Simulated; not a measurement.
Ionisation ladder of protactinium, from Pa to Pa4+. Each ion is in the ground configuration listed by NIST, and IE = E(next ion) - E(this ion). Calculated with a radial shooting solver on a logarithmic mesh with Libxc functionals: scalar-relativistic Kohn-Sham, PBEsol, spin-polarised, spherical densities, finite nucleus; open shells are filled with parallel spins first (spin-orbit coupling, left out, can overturn this in heavy ions); Fermi nuclear charge, rms radius 5.6995 fm.

species,configuration,E (hartree),"IE, Delta-SCF (eV)",-e(HOMO) (eV),HOMO,"IE, NIST (eV)",kind,error (eV)
Pa,[Rn] 5f2 6d1 7s2,-27183.9387,5.691,2.713,6d up,5.9,semi-emp.,-0.199
Pa+,[Rn] 5f2 7s2,-27183.7295,12.573,9.661,7s down,11.9,semi-emp.,+0.673
Pa2+,[Rn] 5f2 6d1,-27183.2675,18.250,14.481,6d up,18.6,semi-emp.,-0.350
Pa3+,[Rn] 5f2,-27182.5968,31.488,24.796,5f up,30.9,semi-emp.,+0.588
Pa4+,[Rn] 5f1,-27181.4396,45.670,38.319,5f up,44.3,theory,+1.370

Reference values: NIST Atomic Spectra Database (exp. = measured, semi-emp. = semi-empirical, theory = theoretical value adopted there). Errors are taken from the NIST values before rounding. The ionisation energy per charge of the ion left behind rises most, in proportion, at Pa3+ ([Rn] 5f2), from 6.083 to 7.872 eV. Against the entries that are not theoretical the mean signed error is +0.6 % and the largest +5.7 %. Open shells are spherical and high-spin; term and fine-structure splittings are not resolved. Spin-orbit splitting is averaged out at the scalar-relativistic level.

Time and hardware: 6 timed runs behind this took 0.4 to 5.6 s of wall time each (median 0.43 s), on one thread (processor not recorded).
